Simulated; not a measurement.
Reactions of C$_{3}$H$_{11}$NSi, SMILES `C[Si](C)(C)N`.

Program: an electronic-structure code. Geometries: PBE0-D4/def2-TZVP. ΔE: electronic, gas phase. CBS: MP2 limit from def2 TZ/QZ plus the TZ coupled-cluster correction, frozen cores. This one scheme is used for every species, atoms too. No spin–orbit coupling; open shells (•) take unrestricted orbitals. Spin–orbit coupling would lower the free atoms: a little for C, Si. def2 core potentials past Kr. For Sn, W outer-core shells are correlated without core-valence functions, so the limit isn't a true one: a few kJ/mol of doubt a bond, and 10 to 20 or more in all where bonds break to atoms. One conformer a species, not always the lowest.

(1) Order these by ΔE at CCSD(T)/CBS, lowest first. (Best estimate.)
A. `C[Si](C)(C)N` + `F[SiH2]C[SiH2]Cl` → `C[Si](C)(N)F` + `C[SiH2]C[SiH2]Cl`
B. `C[Si](C)(C)N` + `OCCCS` → `C[Si](C)(N)S` + `CCCCO`
C. `C[Si](C)(C)N` + `B[Si](C)(N)F` → `C[Si](C)(N)N` + `B[Si](C)(C)F`
D. `C[Si](C)(C)N` + `[CH3][W]([NH2])(=[O])=[S]` → tetramethylsilane + `[NH2][W]([NH2])(=[O])=[S]`
E. `C[Si](C)(C)N` → 3 C• + 11 H• + N• + Si•
F. `C[Si](C)(C)N` + `N[CH2][SnH3]` → `C[Si](C)(N)N` + `C[CH2][SnH3]`
G. `C[Si](C)(C)N` + H–F → `C[Si](C)(N)F` + CH₄
H. `C[Si](C)(C)N` + HCl → chlorotrimethylsilane + NH₃

Largest T1 diagnostic: 0.022, for `[CH3][W]([NH2])(=[O])=[S]`.

## Answers

(1) G (-1.74 eV), F (-1.11 eV), B (-0.83 eV), H (-0.67 eV), A (-0.31 eV), D (-0.17 eV), C (+0.03 eV), E (+62.23 eV).

Wall-clock times of runs on species here (2 to 17 atoms): PBE0-D4/def2-TZVP relaxation (20 runs), 0.65 s to 2.1 min each on 2 to 8 threads, plus one NVIDIA H100 GPU for 2 of the runs; PBE0-D4/def2-TZVP vibrational analysis (14 runs), 1.2 s to 4.7 min each on 2 to 8 threads. They ran on various AMD EPYC, Arm Neoverse and Intel Xeon processors (where recorded). Some hosts and some GPUs were shared, and the program was a development build.
